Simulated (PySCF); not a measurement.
# ²⁹Si chemical shifts

PySCF calculation with σ from GIAO-PBE0/pcSseg-1 and geometry from GFN2-xTB; rapidly exchanging positions averaged, gas phase, a single conformation, relativity neglected.

Shieldings were converted by a linear fit to measured shifts: ²⁹Si: δ = 279.94 − 0.822σ (rms 8.9 ppm, 72 shifts, 25.8 ppm with the 6 outliers that the fit left out vs TMS, solution or neat liquid). A few per cent of atoms miss by over 2 rms, more outside the fitted compound classes.

Question: Give the ²⁹Si shifts of `CCO[Si@@H]1[SiH2][SiH2][Si@H]1C#N`, `C=CC(=O)[Si@@H]1[SiH2]N[SiH2][SiH2]1`, `CCO[Si@@H]1[SiH2][SiH2][Si@@H]1C#N`, `[H]/N=C\C#C[C@@H]1[SiH2][C@@H]1[SiH2]Cl`, `N#CC[Si@@H](C[SiH3])[SiH2]N`, `C/C(=C(\[SiH3])C(Cl)Cl)C(Cl)Cl`, `CO[Si]1(CC#N)[SiH2][SiH2][SiH2]1`, `CCO[SiH2]O/C([SiH3])=C\[SiH3]`.

Answer: 
| compound | environment | δ (ppm) |
| --- | --- | --- |
| [CH3:1][CH2:2][O:3][Si@@H:4]1[SiH2:5][SiH2:6][Si@H:7]1[C:8]#[N:9] | Si4: silicon bonded to O, 2 Si, H, in a 4-membered ring | 12.9 |
| [CH3:1][CH2:2][O:3][Si@@H:4]1[SiH2:5][SiH2:6][Si@H:7]1[C:8]#[N:9] | Si7: silicon bonded to C, 2 Si, H, in a 4-membered ring | -73.8 |
| [CH3:1][CH2:2][O:3][Si@@H:4]1[SiH2:5][SiH2:6][Si@H:7]1[C:8]#[N:9] | Si6: silicon bonded to 2 Si, 2 H, in a 4-membered ring | -80.0 |
| [CH3:1][CH2:2][O:3][Si@@H:4]1[SiH2:5][SiH2:6][Si@H:7]1[C:8]#[N:9] | Si5: silicon bonded to 2 Si, 2 H, in a 4-membered ring | -88.5 |
| [CH2:1]=[CH:2][C:3](=[O:4])[Si@@H:5]1[SiH2:6][NH:7][SiH2:8][SiH2:9]1 | Si6: silicon bonded to N, Si, 2 H, in a 5-membered ring | -37.1 |
| [CH2:1]=[CH:2][C:3](=[O:4])[Si@@H:5]1[SiH2:6][NH:7][SiH2:8][SiH2:9]1 | Si8: silicon bonded to N, Si, 2 H, in a 5-membered ring | -40.7 |
| [CH2:1]=[CH:2][C:3](=[O:4])[Si@@H:5]1[SiH2:6][NH:7][SiH2:8][SiH2:9]1 | Si5: silicon bonded to C, 2 Si, H, in a 5-membered ring | -78.4 |
| [CH2:1]=[CH:2][C:3](=[O:4])[Si@@H:5]1[SiH2:6][NH:7][SiH2:8][SiH2:9]1 | Si9: silicon bonded to 2 Si, 2 H, in a 5-membered ring | -100.5 |
| [CH3:1][CH2:2][O:3][Si@@H:4]1[SiH2:5][SiH2:6][Si@@H:7]1[C:8]#[N:9] | Si4: silicon bonded to O, 2 Si, H, in a 4-membered ring | 3.8 |
| [CH3:1][CH2:2][O:3][Si@@H:4]1[SiH2:5][SiH2:6][Si@@H:7]1[C:8]#[N:9] | Si7: silicon bonded to C, 2 Si, H, in a 4-membered ring | -78.3 |
| [CH3:1][CH2:2][O:3][Si@@H:4]1[SiH2:5][SiH2:6][Si@@H:7]1[C:8]#[N:9] | Si5: silicon bonded to 2 Si, 2 H, in a 4-membered ring | -78.9 |
| [CH3:1][CH2:2][O:3][Si@@H:4]1[SiH2:5][SiH2:6][Si@@H:7]1[C:8]#[N:9] | Si6: silicon bonded to 2 Si, 2 H, in a 4-membered ring | -84.0 |
| [H]/[N:1]=[CH:2]\[C:3]#[C:4][C@@H:5]1[SiH2:6][C@@H:7]1[SiH2:8][Cl:9] | Si8: silicon bonded to C, Cl, 2 H | -19.7 |
| [H]/[N:1]=[CH:2]\[C:3]#[C:4][C@@H:5]1[SiH2:6][C@@H:7]1[SiH2:8][Cl:9] | Si6: silicon bonded to 2 C, 2 H, in a 3-membered ring | -111.2 |
| [N:1]#[C:2][CH2:3][Si@@H:4]([CH2:5][SiH3:6])[SiH2:7][NH2:8] | Si4: silicon bonded to 2 C, Si, H | -38.6 |
| [N:1]#[C:2][CH2:3][Si@@H:4]([CH2:5][SiH3:6])[SiH2:7][NH2:8] | Si7: silicon bonded to N, Si, 2 H | -49.6 |
| [N:1]#[C:2][CH2:3][Si@@H:4]([CH2:5][SiH3:6])[SiH2:7][NH2:8] | Si6: silicon bonded to C, 3 H | -69.4 |
| C/C(=C(\[SiH3])C(Cl)Cl)C(Cl)Cl | silicon bonded to C, 3 H | -65.3 |
| [CH3:1][O:2][Si:3]1([CH2:4][C:5]#[N:6])[SiH2:7][SiH2:8][SiH2:9]1 | Si3: silicon bonded to C, O, 2 Si, in a 4-membered ring | 20.2 |
| [CH3:1][O:2][Si:3]1([CH2:4][C:5]#[N:6])[SiH2:7][SiH2:8][SiH2:9]1 | Si7/9: silicon bonded to 2 Si, 2 H, in a 4-membered ring (×2) | -81.3 |
| [CH3:1][O:2][Si:3]1([CH2:4][C:5]#[N:6])[SiH2:7][SiH2:8][SiH2:9]1 | Si8: silicon bonded to 2 Si, 2 H, in a 4-membered ring | -102.3 |
| [CH3:1][CH2:2][O:3][SiH2:4][O:5]/[C:6]([SiH3:7])=[CH:8]\[SiH3:9] | Si4: silicon bonded to 2 O, 2 H | -37.5 |
| [CH3:1][CH2:2][O:3][SiH2:4][O:5]/[C:6]([SiH3:7])=[CH:8]\[SiH3:9] | Si7: silicon bonded to C, 3 H | -73.6 |
| [CH3:1][CH2:2][O:3][SiH2:4][O:5]/[C:6]([SiH3:7])=[CH:8]\[SiH3:9] | Si9: silicon bonded to C, 3 H | -81.8 |

Time and hardware: 8 timed runs behind this (PBE0/pcSseg-1 NMR shielding; inputs of 17 to 23 atoms) needed 52 s to 2.4 min of wall time each (median 98 s), on one thread of various Arm Neoverse and Intel Xeon processors. The hosts were shared, so the times are rough.
